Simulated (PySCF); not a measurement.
trans-dichloroethylene (C₂H₂Cl₂), singlet, geometry from GFN2-xTB. Base run: PBE/3-21G run with PySCF.

Geometry (Å):
```xyz
6

Cl     2.1033     0.3610     0.0183
C      0.5523    -0.3648    -0.0012
C     -0.5523     0.3648     0.0012
Cl    -2.1033    -0.3610    -0.0183
H      0.5583    -1.4433    -0.0154
H     -0.5583     1.4433     0.0154
```
Charge 0, spin multiplicity 1.
All else is at PySCF's defaults.
Base energy -992.42022 Eh.

Variants of this job, named by their change:

```json
[
 {"change": "base", "ΔE vs base (mEh)": "0.000", "SCF cycles": "8", "outcome": "converged"},
 {"change": "level_shift = 1.0 (with mf.max_cycle = 100)", "ΔE vs base (mEh)": "0.000", "SCF cycles": "31", "outcome": "converged"},
 {"change": "solver = newton; init_guess = 1e", "ΔE vs base (mEh)": "0.000", "SCF cycles": "-", "outcome": "converged"},
 {"change": "diis = off; damp = 0.6 (with mf.diis_start_cycle = 200; with mf.max_cycle = 150)", "ΔE vs base (mEh)": "0.000", "SCF cycles": "15", "outcome": "converged"},
 {"change": "level_shift = 0.5 (with mf.max_cycle = 100)", "ΔE vs base (mEh)": "0.000", "SCF cycles": "14", "outcome": "converged"},
 {"change": "level_shift = 0.1 (with mf.max_cycle = 100)", "ΔE vs base (mEh)": "0.000", "SCF cycles": "8", "outcome": "converged"},
 {"change": "diis_space = 2", "ΔE vs base (mEh)": "0.000", "SCF cycles": "18", "outcome": "converged"},
 {"change": "init_guess = mod_huckel", "ΔE vs base (mEh)": "0.000", "SCF cycles": "14", "outcome": "converged"},
 {"change": "conv_tol = 1e-6", "ΔE vs base (mEh)": "0.000", "SCF cycles": "6", "outcome": "converged"},
 {"change": "diis_space = 4", "ΔE vs base (mEh)": "0.000", "SCF cycles": "8", "outcome": "converged"},
 {"change": "diis_space = 12", "ΔE vs base (mEh)": "0.000", "SCF cycles": "8", "outcome": "converged"},
 {"change": "conv_tol_grad = 1e-3", "ΔE vs base (mEh)": "0.000", "SCF cycles": "8", "outcome": "converged"},
 {"change": "diis = off (with mf.max_cycle = 100)", "ΔE vs base (mEh)": "-", "SCF cycles": "100", "outcome": "not converged"}
]
```
